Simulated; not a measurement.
Final energies of [AlF2]+ ([F][Al+][F]) in kcal/mol relative to the state "singlet", each level at its own relaxed geometry (unnamed code in def2-TZVP; open shells unrestricted; singlets unrestricted at r2SCANh, unrestricted at CAM-B3LYP). These are local relaxations, not a global search.

The multiplicity alone is fixed; the levels may sit in different spatial states of the open shells.

The structure taken as zero, at CAM-B3LYP/def2-TZVP:

```xyz
3

Al     0.0001     0.0000     0.0000
F     -0.1600     1.1952    -1.0290
F      0.1599    -1.1952     1.0290
```
Charge +1, spin multiplicity 1.

| state | ends at CAM-B3LYP as | r2SCANh | CAM-B3LYP |
|---|---|---|---|
| singlet | bonds of the start, linear (D∞h) | 0.0 | 0.0 |
| triplet | bonds of the start, bent, 70°, with the ligands F···F only 1.99 Å apart (C2v) | 100.3 | 106.0 |
